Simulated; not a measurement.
Pb2+, 80 electrons, occupied as [Xe] 4f14 5d10 6s1 6p1 (not the ground configuration). Method: scalar-relativistic Kohn-Sham, PBE, spin-polarised, spherical densities, point nucleus; open shells are filled with parallel spins first (spin-orbit coupling, left out, can overturn this in heavy ions); computed with a radial shooting solver on a logarithmic mesh with Libxc functionals.

Radial electron density D(r) = 4 pi r^2 rho(r):

| r (bohr) | D(r) (e/bohr) | spin D(r) |
|---|---|---|
| 0.002067 | 33.36 | 0.00324 |
| 0.002801 | 48.03 | 0.00454 |
| 0.003796 | 66.22 | 0.00599 |
| 0.005145 | 86.17 | 0.00728 |
| 0.006973 | 103.9 | 0.00782 |
| 0.00945 | 114.0 | 0.00705 |
| 0.01281 | 112.5 | 0.00522 |
| 0.01736 | 103.9 | 0.00468 |
| 0.02352 | 103.4 | 0.00961 |
| 0.03188 | 124.1 | 0.0202 |
| 0.04321 | 151.4 | 0.0235 |
| 0.05856 | 149.5 | 0.00440 |
| 0.07873 | 125.0 | -0.00974 |
| 0.1067 | 130.2 | 0.0255 |
| 0.1446 | 144.9 | 0.0401 |
| 0.196 | 105.0 | -0.00268 |
| 0.2656 | 83.18 | 0.0598 |
| 0.36 | 97.61 | 0.0432 |
| 0.4878 | 65.80 | 0.0191 |
| 0.6611 | 32.24 | 0.221 |
| 0.896 | 24.44 | 0.0172 |
| 1.214 | 15.51 | 0.0538 |
| 1.646 | 6.586 | 0.830 |
| 2.23 | 2.368 | 1.10 |
| 3.023 | 0.7415 | 0.594 |
| 4.097 | 0.1530 | 0.146 |
| 5.552 | 0.01468 | 0.0146 |
| 7.525 | 0.0004119 | 0.000412 |

D(r) has 4 maxima, at r = 0.0106, 0.0495, 0.138, 0.354 bohr, and minima at 0.0205, 0.0881, 0.251 bohr, inside which lie 1.87, 10.95, 30.09 electrons.

The run behind this took 0.47 s of wall time on one thread (processor not recorded).
